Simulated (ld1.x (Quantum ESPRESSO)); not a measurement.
Scattering properties, PAW potential for actinium

ld1.x (Quantum ESPRESSO) 7.5 input, shortened:

```
&input
   title='Ac', zed=89., rel=1, dft='PBESOL', iswitch=3,
   config='[Rn] 5f-2 6d1.5 7s1.5 7p0'
 /
 &inputp
   pseudotype=3, lpaw=.true., tm=.true., lloc=-1, rcloc=2.75,
   nlcc=.true., new_core_ps=.true., rcore=1.80,
   which_augfun='BESSEL', rmatch_augfun=1.50
 /
8
6S  1  0   2.00   0.00  2.00  2.20  0.0
7S  2  0   1.50   0.00  2.00  2.20  0.0
6P  2  1   6.00   0.00  2.75  3.45  0.0
7P  3  1   0.00   0.00  2.75  3.45  0.0
6D  3  2   1.50   0.00  4.00  4.75  0.0
6D  3  2   0.00   2.15  4.00  4.75  0.0
5F  4  3  -2.00   0.20  3.35  3.65  0.0
5F  4  3  -2.00   2.30  3.35  3.65  0.0
 &test
   configts(1)='6s2 6p6 6d1.5 7s1.5 7p0'
 /
```

The phase is arctan(r·u′/u) with u = r·R(r), unwrapped; energies in Ry, scanned from -5 to 5 Ry. A pole is an energy at which the radial function vanishes at the test radius. The pseudo phase is shifted by a multiple of π to meet the all-electron one at the reference energy, and phase errors are pseudo minus all-electron; the curves can meet again beyond the range given. Levels narrower than the energy grid can be missing from the lists of poles.

Question: For each channel, where are the poles, and over which energies does the pseudopotential scatter like the atom?

Answer:

| channel | radius (bohr) | reference energy (Ry) | poles, all-electron | poles, pseudo | unbroken range about the reference energy with phases within 0.05 rad | phase error 1 Ry above the reference energy (rad) |
| --- | --- | --- | --- | --- | --- | --- |
| s | 5.17 | -0.28 | 0.03, 2.21 | 0.03, 2.15, 4.18 | below 0.9 | -0.005 |
| p | 5.17 | -0.08 | 0.60, 3.03 | 0.59, 2.86 | below 1.3 | -0.011 |
| d | 5.17 | -0.15 | -0.02, 1.62, 4.33 | -0.02, 1.62, 4.10 | below 2.8 | -0.002 |
| f | 5.17 | 0.20 | 0.06, 1.26, 3.32 | 0.10, 1.37, 3.60 | 0.1 to 0.4 | +0.046 |

The ghost test of this file was not conclusive. Its overlap operator is not positive definite in a basis up to 400 Ry (lowest eigenvalue p -0.18), so the file is unfit for use: the generalised eigenproblem breaks down once the basis is large enough, and its test numbers describe a broken file.

Phases in the p channel:

| E (Ry) | all-electron | pseudo |
| --- | --- | --- |
| -5.00 | 1.482 | 1.482 |
| -4.48 | 1.477 | 1.477 |
| -3.96 | 1.470 | 1.470 |
| -3.44 | 1.462 | 1.462 |
| -2.92 | 1.452 | 1.452 |
| -2.40 | 1.438 | 1.438 |
| -1.88 | 1.417 | 1.417 |
| -1.36 | 1.402 | 1.402 |
| -0.84 | 1.324 | 1.324 |
| -0.32 | 1.053 | 1.052 |
| 0.20 | -1.289 | -1.291 |
| 0.72 | -1.611 | -1.617 |
| 1.24 | -1.803 | -1.846 |
| 1.76 | -3.796 | -4.204 |
| 2.28 | -4.580 | -4.619 |
| 2.80 | -4.685 | -4.705 |
| 3.32 | -4.744 | -4.763 |
| 3.84 | -4.814 | -4.840 |
| 4.36 | -5.036 | -5.102 |
| 4.88 | -7.468 | -7.409 |

Run time: the run behind this needed 3 s of wall time on one thread (processor not recorded).
